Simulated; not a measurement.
Reactions of CH₈ClNSi₂, SMILES `C[SiH2]N[SiH2]Cl`.

Isolated molecules relaxed with PBE0-D4/def2-TZVP; ΔE leaves out vibrations. CCSD(T)/CBS adds triple-zeta CCSD(T) − MP2 to the extrapolated MP2 energy (def2 sets, frozen cores). This one scheme is used for every species. Functionals use def2-TZVPP. def2 core potentials past Kr. For Mg, Mo, Se outer-core shells are correlated without core-valence functions, which leaves a few kJ/mol of doubt a bond. Scalar relativity is left out up to krypton. One conformer a species, not always the lowest.

| reaction | ωB97M-V (kJ/mol) | PBE-D4 (kJ/mol) | CCSD(T)/CBS(def2) (kJ/mol) |
| --- | --- | --- | --- |
| `C[SiH2]N[SiH2]Cl` + `CN[SiH3]` → `CN([SiH3])[SiH2]Cl` + `C[SiH2]N` | 3 | 3 | 2 |
| `C[SiH2]N[SiH2]Cl` + CH₃OH → `CO[SiH2]Cl` + `C[SiH2]N` | -30 | -25 | -29 |
| `C[SiH2]N[SiH2]Cl` + `CC(N)=O` → `CC(=O)N[SiH2]Cl` + `C[SiH2]N` | 12 | 15 | 12 |
| `C[SiH2]N[SiH2]Cl` + `[CH3][Mg][OH]` → `C[O][Mg][CH3]` + `[SiH3]N[SiH2]Cl` | 107 | 103 | 107 |
| `C[SiH2]N[SiH2]Cl` + `C[N]=[Mo](=[O])([OH])[F]` → `C[N]=[Mo](=[O])([F])[O]C` + `[SiH3]N[SiH2]Cl` | 95 | 91 | 93 |
| `C[SiH2]N[SiH2]Cl` + `BNCC` → `BN(CC)[SiH2]Cl` + `C[SiH2]N` | 29 | 32 | 28 |
| `C[SiH2]N[SiH2]Cl` + `O[SiH2]S` → `O[SiH2]S[SiH2]Cl` + `C[SiH2]N` | 8 | 0 | 8 |
| `C[SiH2]N[SiH2]Cl` + `C[SeH]` → `C[Se][SiH2]Cl` + `C[SiH2]N` | 12 | 1 | 9 |

Largest T1 diagnostic: 0.022, for `C[N]=[Mo](=[O])([OH])[F]`.

Wall-clock times of runs on species here: PBE0-D4/def2-TZVP vibrational analysis (16 runs), 21 s to 4.1 min each. They ran on 2 to 8 threads of various AMD EPYC and Arm Neoverse processors (where recorded), plus one NVIDIA H100 GPU for one of the runs. Some shared hosts and GPUs; development build.
